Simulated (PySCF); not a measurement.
Computed with PySCF, B3LYP, basis Ac Stuttgart RSC 1997 with ECP60, S def2-SVP, Cl def2-SVP (scalar-relativistic core potentials, no spin–orbit coupling, density fitting). Open shells, if any, are unrestricted.

What shape and geometry does isolated singlet AcSCl take (every ligand bound to Ac)?

Formally Ac is in oxidation state +3, with 0 electrons left for the f, d and s shells; the Mulliken f population is 0.38. The lowest minimum found is a singlet of Cs symmetry with Ac–Cl 2.704 Å, Ac–S 2.511 Å; Cl–Ac–S 111.8°. Its harmonic wavenumbers are 81 (a'), 294 (a'), 407 (a') cm⁻¹ and its dipole moment is 8.86 D.

This need not be the most stable arrangement of these atoms. Spin–orbit coupling, left out here, can matter for elements this heavy.

Timing: the PySCF run behind this (3 atoms in its input) took 60 s (wall time) on 4 threads (processor not recorded).
